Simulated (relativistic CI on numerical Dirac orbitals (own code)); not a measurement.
Electric-dipole transitions in Po

Method of calculation: Dirac-Coulomb-Breit CI, KLI orbitals optimised for each configuration, a model potential for QED, valence Slater integrals scaled by 0.85, P86 correlation energy added to each configuration (own radial code, finite nucleus).

Configurations in the expansion (outside the closed core [Xe] 4f14 5d10): 6s²6p⁴, 6s²6p³7s, 6s²6p³6d, 6s²6p³8s, 6s6p⁵, 6s²6p³7p, 6s²6p³8p, 6s²6p³7d, 6s²6p²6d², 6s²6p³5f, 6s²6p³8d, 6s²6p³6f, 6s²6p³5g, 6s²6p³7f, 6s²6p³8f. Levels of other configurations are missing.

```csv
λ vac (nm),Lower,Upper,A (s⁻¹),E lower (eV),E upper (eV)
153.12,6s²6p⁴ ³P2 [1],6s²6p³8d ³D°1 [73],7.51e+07,0.0000,8.0973
153.59,6s²6p⁴ ³P2 [1],6s²6p³8d ³D°3 [72],6.50e+08,0.0000,8.0722
157.17,6s²6p⁴ ³P2 [1],6s²6p³8d ⁵D°2 [54],5.55e+07,0.0000,7.8885
159.73,6s²6p⁴ ³P2 [1],6s²6p³7s ³D°3 [48],2.13e+08,0.0000,7.7620
162.33,6s²6p⁴ ³P2 [1],6s²6p³7d ³D°3 [46],2.20e+08,0.0000,7.6376
165.50,6s²6p⁴ ³P2 [1],6s²6p³7d ³D°2 [36],1.13e+08,0.0000,7.4913
166.42,6s²6p⁴ ³P2 [1],6s²6p³7d ⁵D°3 [32],4.83e+07,0.0000,7.4500
170.70,6s²6p⁴ ³P2 [1],6s²6p³7s ³D°1 [25],1.12e+08,0.0000,7.2633
173.33,6s²6p⁴ ³P0 [2],6s²6p³8d ³D°1 [73],4.49e+08,0.9443,8.0973
174.85,6s²6p⁴ ³P2 [1],6s²6p³7s ³D°2 [24],2.03e+08,0.0000,7.0910
175.89,6s²6p⁴ ³P2 [1],6s²6p³8s ³S°1 [23],1.34e+08,0.0000,7.0488
181.71,6s²6p⁴ ³P2 [1],6s²6p³6d ³D°3 [21],3.23e+08,0.0000,6.8230
184.49,6s²6p⁴ ³P0 [2],6s²6p³7d ³D°1 [47],2.26e+08,0.9443,7.6646
186.94,6s²6p⁴ ³P2 [1],6s²6p³6d ³D°2 [19],2.07e+08,0.0000,6.6324
189.66,6s²6p⁴ ³P2 [1],6s²6p³6d ⁵D°3 [15],7.05e+07,0.0000,6.5372
203.10,6s²6p⁴ ³P0 [2],6s²6p³8s ³S°1 [23],7.21e+07,0.9443,7.0488
207.73,6s²6p⁴ ³P1 [3],6s²6p³8d ³D°1 [73],3.31e+07,2.1289,8.0973
211.38,6s²6p⁴ ³P1 [3],6s²6p³7s ¹D°2 [63],3.49e+07,2.1289,7.9944
212.57,6s²6p⁴ ³P0 [2],6s²6p³6d ³D°1 [20],1.28e+08,0.9443,6.7769
223.97,6s²6p⁴ ³P1 [3],6s²6p³7d ³D°1 [47],3.19e+07,2.1289,7.6646
239.20,6s²6p⁴ ³P2 [1],6s²6p³7s ³S°1 [6],3.44e+08,0.0000,5.1833
239.78,6s²6p⁴ ¹D2 [4],6s²6p³7s ¹D°2 [63],1.78e+08,2.8236,7.9944
241.48,6s²6p⁴ ³P1 [3],6s²6p³7s ³D°1 [25],2.01e+08,2.1289,7.2633
246.75,6s²6p⁴ ¹D2 [4],6s²6p³8d ³D°2 [49],4.02e+07,2.8236,7.8483
249.86,6s²6p⁴ ³P1 [3],6s²6p³7s ³D°2 [24],1.90e+07,2.1289,7.0910
251.06,6s²6p⁴ ¹D2 [4],6s²6p³7s ³D°3 [48],2.44e+07,2.8236,7.7620
252.24,6s²6p⁴ ³P2 [1],6s²6p³7s ⁵S°2 [5],1.09e+08,0.0000,4.9153
275.31,6s²6p⁴ ³P1 [3],6s²6p³6d ³D°2 [19],1.09e+07,2.1289,6.6324
279.26,6s²6p⁴ ¹D2 [4],6s²6p³7s ³D°1 [25],2.65e+07,2.8236,7.2633
290.53,6s²6p⁴ ¹D2 [4],6s²6p³7s ³D°2 [24],1.35e+07,2.8236,7.0910
```

Terms are leading LS components. Brackets give the number of a level in order of energy, since labels repeat. The list gives strong lines, with weight on those to low levels, without lines whose two gauges differ by over a factor of 2.5, among the lowest 93 of 510 levels, so that lines to higher ones, which can be the strongest, are missing, and without lines across small gaps between configurations, and without 49 lines that miss the measured interval by over 3.5 %, start from a term whose rates miss tabulated ones by over 60 %, have gauges far apart or, lacking measured levels, span too small a gap for the errors found; lines with a level outside our table were not tested and can miss by more. Levels whose partners in the same complex of configurations lie outside the list can be far off, and so can their lines. Rates are taken at the computed energies, electric ones in the length gauge.

For a near-neutral ion this model can misplace configurations by up to about 10,000 cm⁻¹ (more where the count of f electrons changes) and terms by 10 to 25 % of their spread. Rates follow the energies as ν³ (E1, M1) or ν⁵ (E2), so they and the lifetimes can be off by large factors. The fine structure of a lone outer electron comes out too small, for d and f at times inverted, and misplaced configurations move strength between like terms. 4 of the 5 excited levels that our extract of the measured tables holds in this range could be paired (the sources list more); they are missed by 525 cm⁻¹ on average and 1094 at most, and levels without a partner can miss by more. Some levels of the ground configuration have no partner and can miss by 10 % or more.

LS names give the leading component of a level, which can be under half, so a name can repeat, a term be missing and a line seem to break the LS rules.

The run behind this took 2.6 s of wall time on one thread (processor not recorded).
